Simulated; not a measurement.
Reaction (redistribution): `[NH2][Al]([F])[SiH3]` + `C=C[Si](O)(Cl)Cl` → `[F][Al]([SiH3])[Cl]` + `C=C[Si](N)(O)Cl`

Gas-phase electronic energies from the program, PBE0-D4/def2-TZVP geometries. CCSD(T)/CBS is the MP2 limit (def2-TZVPP, def2-QZVPP) plus CCSD(T) − MP2 in def2-TZVPP, frozen cores. Each species was taken in one conformer, which may not be the lowest.

`[NH2][Al]([F])[SiH3]`:

```xyz
9

N     1.561    0.671    1.103
Al   -0.150    0.452    0.761
F    -1.223    1.086    1.848
Si   -0.973   -0.727   -1.207
H     2.304    0.330    0.515
H     1.938    1.149    1.905
H    -1.768   -1.926   -0.824
H    -1.847    0.149   -2.036
H     0.158   -1.185   -2.064
```

`C=C[Si](O)(Cl)Cl`:

```xyz
10

C    -1.445    0.972    0.316
C    -0.116    1.002    0.264
Si    0.879   -0.477   -0.162
O    -0.140   -1.714   -0.434
Cl    2.037   -0.125   -1.815
Cl    2.181   -0.940    1.351
H    -2.026    1.854    0.569
H    -2.002    0.065    0.107
H     0.408    1.930    0.480
H     0.224   -2.567   -0.675
```

`[F][Al]([SiH3])[Cl]`:

Cartesian coordinates in Å:
```
F 2.062 0.834 1.347
Al 0.980 -0.299 0.845
Si -0.791 0.319 -0.704
Cl 1.226 -2.230 1.602
H -0.196 0.829 -1.969
H -1.626 1.397 -0.109
H -1.655 -0.850 -1.012
```

`C=C[Si](N)(O)Cl`:

```xyz
12

C     0.366    0.749    1.750
C    -0.435   -0.151    1.185
Si   -0.395   -0.543   -0.621
N     1.089   -0.008   -1.267
O    -1.619    0.117   -1.485
Cl   -0.728   -2.566   -0.816
H     0.325    0.974    2.813
H     1.098    1.302    1.168
H    -1.154   -0.675    1.812
H     1.193    0.018   -2.269
H     1.951   -0.289   -0.827
H    -1.691    1.073   -1.445
```

```
             level  ΔE (kcal/mol)
     HF/def2-TZVPP           -9.2
   CCSD/def2-TZVPP           -7.6
CCSD(T)/def2-TZVPP           -7.3
    CCSD/CBS(def2)           -7.4
```

(1) What does CCSD(T)/CBS give? (Estimate.)

Largest T1 diagnostic among the species: 0.013.

## Answers

(1) Computed: -7.1 kcal/mol. The listed levels differ from it by -2.1, -0.5, -0.2, -0.3 kcal/mol.

From PBE to PBE0 (25 % exact exchange), in def2-TZVPP and without D4, ΔE moves by −0.9 kcal/mol. In def2-TZVPP, CCSD(T) changes the Hartree–Fock value by +2.0 kcal/mol (the triples alone add +0.3 kcal/mol) and MP2 changes it by +2.5 kcal/mol.

CCSD(T)/CBS has its own doubt, a few kJ/mol and more with outer-core shells, so smaller differences from it don't rank the levels.

Wall times of runs on species here (7 to 12 atoms): PBE0-D4/def2-TZVPP single point (4 runs), 2.6 to 12 s each on 2 threads, plus one NVIDIA H100 GPU for 2 of the runs; MP2/def2-QZVPP single point (4 runs), 4.1 to 22 s each on 2 threads, plus one NVIDIA H100 GPU for 2 of the runs; CCSD(T)/def2-TZVPP single point (4 runs), 5.5 to 92 s each on 2 threads, plus one NVIDIA H100 GPU for 2 of the runs; PBE0-D4/def2-TZVP relaxation (4 runs), 19 to 32 s each on 2 threads, plus one NVIDIA H100 GPU for 2 of the runs; PBE0-D4/def2-TZVP vibrational analysis (3 runs), 62 s to 2.1 min each on 2 threads, plus one NVIDIA H100 GPU for one of the runs. They ran on AMD EPYC 7R13 or Arm Neoverse V2 (where recorded). Some hosts and some GPUs were shared with other jobs. The program was a development build.
